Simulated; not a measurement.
Reactions of `FCCCOCF`.

Isolated molecules relaxed with PBE0-D4/def2-TZVP; ΔE leaves out vibrations. CBS: MP2 limit from def2 TZ/QZ plus the TZ coupled-cluster correction, frozen cores. This one scheme is used for every species. For Se outer-core shells are correlated without core-valence functions, which leaves a few kJ/mol of doubt a bond. Scalar relativity is left out up to krypton. One conformer a species, not always the lowest.

(1) Order these by ΔE at CCSD(T)/CBS, lowest first. (Best estimate.)
A. `FCCCOCF` + CH₃OH → `COCCCF` + `OCF`
B. `FCCCOCF` + H₂ → `COCCCF` + H–F
C. `FCCCOCF` + H–F → `FCOCF` + `CCF`
D. `FCCCOCF` + HCl → `FCCCl` + `COCF`
E. `FCCCOCF` + `B[SeH]` → `B[Se]CF` + `OCCCF`
F. `FCCCOCF` + HCl → `FCCCCl` + `OCF`

Largest T1 diagnostic: 0.013, for `B[SeH]`.

Answers

(1) B (-68.6 kJ/mol), F (-14.9 kJ/mol), A (-3.4 kJ/mol), E (+11.2 kJ/mol), C (+27.2 kJ/mol), D (+36.8 kJ/mol).

Wall-clock times of runs on species here: PBE0-D4/def2-TZVP vibrational analysis (11 runs), 0.15 s to 2.4 min each. They ran on 2 to 8 threads of Arm Neoverse V1 or Arm Neoverse V2 (where recorded). Some shared hosts; development build.
